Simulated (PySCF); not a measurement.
# Removing the step error of a finite difference

System: IRb (SMILES [Rb][I]), singlet, geometry from GFN2-xTB (such geometries of metal compounds can be far from the true shape) (core potentials on I, Rb), atoms displaced at random by about 0.03 Å a coordinate. Level: HF/def2-SVP, gradient (PySCF). Sums are taken with unrounded values, so a last digit can differ.

Central differences of the energy along z of atom 1 gave a gradient component of 0.006527 Eh/bohr at step 0.05 and 0.006947 Eh/bohr at step 0.2 (atomic units).

Question: Extrapolate to zero step.

Answer: The leading error of a symmetric difference goes as h², so A(h) = A0 + c h². Then c = (0.006947 - (0.006527))/(0.2² - 0.05²) = 0.0112 (atomic units) and A0 = 0.006527 - c × 0.05² = 0.006498 Eh/bohr. The analytic value from the same program and level is 0.006499 Eh/bohr: the smaller step missed it by 0.000028, the extrapolation by 0.000000.
